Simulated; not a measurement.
W+, 73 electrons, occupied as [Xe] 4f14 5d4 6s1.

Calculated with a radial shooting solver on a logarithmic mesh with Libxc functionals: scalar-relativistic Kohn-Sham, PBEsol, spin-polarised, spherical densities, finite nucleus; open shells are filled with parallel spins first (spin-orbit coupling, left out, can overturn this in heavy ions); Fermi nuclear charge, rms radius 5.3658 fm.

Energy parts (hartree):
| part | energy |
|---|---|
| total | -16135.0545 |
| kinetic | 17770.5568 |
| electron-nucleus | -39874.2448 |
| Hartree | 6286.5132 |
| exchange-correlation | -317.8797 |

Orbitals (lengths in bohr, moments of r in powers of bohr; <r^-3> diverges for s and p1/2; r(max) is where P^2 peaks; r(90%) holds 90 % of the orbital's charge):
orbital,occ.,eigenvalue (hartree),<r^-3>,<r>,r(90%),r(max)
1s up,1,-2552.296,-,0.01835,0.0334,0.01146
1s down,1,-2552.295,-,0.01835,0.0334,0.01146
2s up,1,-440.7804,-,0.07760,0.120,0.06570
2s down,1,-440.7740,-,0.07760,0.120,0.06570
2p up,3,-385.6646,19740,0.06945,0.113,0.05389
2p down,3,-385.6595,19740,0.06945,0.113,0.05389
3s up,1,-101.7083,-,0.2012,0.295,0.1853
3s down,1,-101.7061,-,0.2012,0.295,0.1853
3p up,3,-85.37937,4401,0.2014,0.301,0.1834
3p down,3,-85.37699,4401,0.2014,0.301,0.1834
3d up,5,-66.55998,565.7,0.1824,0.283,0.1493
3d down,5,-66.55571,565.7,0.1824,0.283,0.1494
4s up,1,-21.17862,-,0.4497,0.646,0.4207
4s down,1,-21.17288,-,0.4497,0.646,0.4207
4p up,3,-15.81967,1024,0.4781,0.695,0.4412
4p down,3,-15.81412,1024,0.4781,0.695,0.4412
4d up,5,-9.02068,112.5,0.5116,0.767,0.4522
4d down,5,-9.01390,112.6,0.5114,0.767,0.4522
5s up,1,-3.19576,-,1.071,1.54,0.9641
5s down,1,-3.13649,-,1.063,1.53,0.9603
5p up,3,-1.88884,145.2,1.255,1.84,1.095
5p down,3,-1.80785,150.3,1.241,1.81,1.087
4f up,7,-1.48972,19.02,0.6103,1.01,0.4285
4f down,7,-1.47513,19.16,0.6053,1.00,0.4283
6s up,1,-0.48024,-,2.886,4.19,2.533
5d up,4,-0.46969,7.055,1.951,3.06,1.500
5d down,0,-0.35375,7.417,1.946,3.07,1.466

The highest occupied level is 5d up at -12.781 eV. For comparison, the ionisation energy in NIST's Atomic Spectra Database is 16.4 eV (semi-empirical). In exact Kohn-Sham theory the highest level is minus the ionisation energy, but local and semilocal functionals leave it too shallow, through self-interaction and a potential that decays too fast; potentials with the right tail come closer. Spin moment in Bohr magnetons: 5. The spin density at the nucleus is 82.43 e/bohr^3 (1s 0.21, 2s -1.01, 3s 0.17, 4s 1.05, 5s -17.43, 6s 99.45). The density falls to 0.001 e/bohr^3 at r = 4.25 bohr. Summed over all electrons, <r^2> = 52.96 bohr^2, which gives a Langevin (diamagnetic) susceptibility term of -41.9 x 10^-6 cm^3/mol.

The calculation behind this took 0.28 s (wall time) on one thread of Intel Xeon Platinum 8375C. The host was shared, so the time is rough.
